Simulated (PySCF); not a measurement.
Isomers of C3H9NSi, mass 87.050 u with the commonest isotopes. Method: PySCF 2.14.0, PBE0-D3(BJ)/def2-SVP geometry optimisation, gas phase. One conformer each, none proved a minimum here; rigid rotors.

Question: Order these by out-of-plane moment Σ m c² = (Ia + Ib − Ic)/2, largest first.
A. `[CH2:1]=[CH:2][CH2:3][NH:4][SiH3:5]` with C1–C2–C3–N4 -125°, C2–C3–N4–Si5 -145°
B. `[SiH3:1][NH:2][CH:3]1[CH2:4][CH2:5]1` with Si1–N2–C3–C4 137°
C. `[CH2:1]1[CH2:2][NH:3][SiH2:4][CH2:5]1` with C5–C1–C2–N3 42°, C1–C2–N3–Si4 -27°, C2–N3–Si4–C5 5°, N3–Si4–C5–C1 18°

Answer: B (12.55 u·Å²), A (11.47 u·Å²), C (10.00 u·Å²).

Question: Order these by rotational constant B, smallest first.
A. `[SiH3:1][NH:2][CH:3]1[CH2:4][CH2:5]1` with Si1–N2–C3–C4 137°
B. `[CH2:1]1[CH2:2][NH:3][SiH2:4][CH2:5]1` with C5–C1–C2–N3 42°, C1–C2–N3–Si4 -27°, C2–N3–Si4–C5 5°, N3–Si4–C5–C1 18°
C. `[CH2:1]=[CH:2][CH2:3][NH:4][SiH3:5]` with C1–C2–C3–N4 -125°, C2–C3–N4–Si5 -145°

Answer: C (1440 MHz), A (2132 MHz), B (4270 MHz).

Question: Order these by radius of gyration √(Σ m r²/M), smallest first.
A. `[CH2:1]1[CH2:2][NH:3][SiH2:4][CH2:5]1` with C5–C1–C2–N3 42°, C1–C2–N3–Si4 -27°, C2–N3–Si4–C5 5°, N3–Si4–C5–C1 18°
B. `[SiH3:1][NH:2][CH:3]1[CH2:4][CH2:5]1` with Si1–N2–C3–C4 137°
C. `[CH2:1]=[CH:2][CH2:3][NH:4][SiH3:5]` with C1–C2–C3–N4 -125°, C2–C3–N4–Si5 -145°

Answer: A (1.491 Å), B (1.764 Å), C (2.049 Å).

```csv
SMILES,point group,Ia (u·Å²),Ib (u·Å²),Ic (u·Å²),κ,μa (D),μb (D),μc (D)
C1CN[SiH2]C1,C1,85.19,118.36,183.57,-0.05,0.84,0.36,0.33
[SiH3]NC1CC1,C1,46.32,237.02,258.25,-0.96,0.71,0.77,0.30
C=CCN[SiH3],C1,26.00,350.98,354.04,-1.00,0.78,0.12,0.51
```

Cost: 3 timed runs behind this (PBE0-D3(BJ)/def2-SVP geometry optimisation; inputs of 14 atoms) took 38 to 75 s of wall time each, on one thread of Arm Neoverse V2 (where recorded). Some hosts were shared with other jobs, which can slow a run.
